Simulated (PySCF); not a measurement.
Correlation energy of Ac²⁺ (actinium, charge +2)

[Rn] 7s1, 2S determinant. Computed with PySCF 2.14 in cc-pVDZ-X2C (9s8p6d4f1g, 100 functions), with the spin-free X2C one-electron Hamiltonian (Gaussian nucleus). Frozen: [Xe] 4f14 5d10; 9 electrons correlated.

| level | correlation energy (mhartree) |
| --- | --- |
| CCSD | -171.39 |
| (T) | -4.15 |
| CCSD(T) | -175.54 |

Diagnostics: T1 = 0.0064, D1 = 0.0255, largest double amplitude 0.024.

Cost of the coupled-cluster step: roughly 17 core-seconds, for 9 correlated electrons.

Iterations:

```
CC2 = 0
CCSD nocc = (np.int64(5), np.int64(4)), nmo = (61, 61)
frozen orbitals [[0, 1, 2, 3, 4, 5, 6, 7, 8, 9, 10, 11, 12, 13, 14, 15, 16, 17, 18, 19, 20, 21, 22, 23, 24, 25, 26, 27, 28, 29, 30, 31, 32, 33, 34, 35, 36, 37, 38], [0, 1, 2, 3, 4, 5, 6, 7, 8, 9, 10, 11, 12, 13, 14, 15, 16, 17, 18, 19, 20, 21, 22, 23, 24, 25, 26, 27, 28, 29, 30, 31, 32, 33, 34, 35, 36, 37, 38]]
max_cycle = 100
direct = 0
conv_tol = 1e-08
conv_tol_normt = 1e-06
diis_space = 8
diis_start_cycle = 0
Init t2, MP2 energy = -0.155183008339839
Init E_corr(UCCSD) = -0.15518300834137
cycle = 1  E_corr(UCCSD) = -0.167697676354915  dE = -0.012514668  norm(t1,t2) = 0.0347825
cycle = 2  E_corr(UCCSD) = -0.170547335411678  dE = -0.00284965906  norm(t1,t2) = 0.00913096
cycle = 3  E_corr(UCCSD) = -0.17142950889097  dE = -0.000882173479  norm(t1,t2) = 0.00285405
cycle = 4  E_corr(UCCSD) = -0.171397576129102  dE = 3.19327619e-05  norm(t1,t2) = 0.000271573
cycle = 5  E_corr(UCCSD) = -0.171389119962122  dE = 8.45616698e-06  norm(t1,t2) = 4.44567e-05
cycle = 6  E_corr(UCCSD) = -0.17138938607687  dE = -2.66114748e-07  norm(t1,t2) = 7.75815e-06
cycle = 7  E_corr(UCCSD) = -0.171389395640251  dE = -9.56338136e-09  norm(t1,t2) = 1.25292e-06
cycle = 8  E_corr(UCCSD) = -0.171389392886313  dE = 2.75393852e-09  norm(t1,t2) = 2.24371e-07
UCCSD converged
E(UCCSD) = -25700.96281794137  E_corr = -0.1713893928863126
UCCSD(T) correction = -0.00415177508192508
```
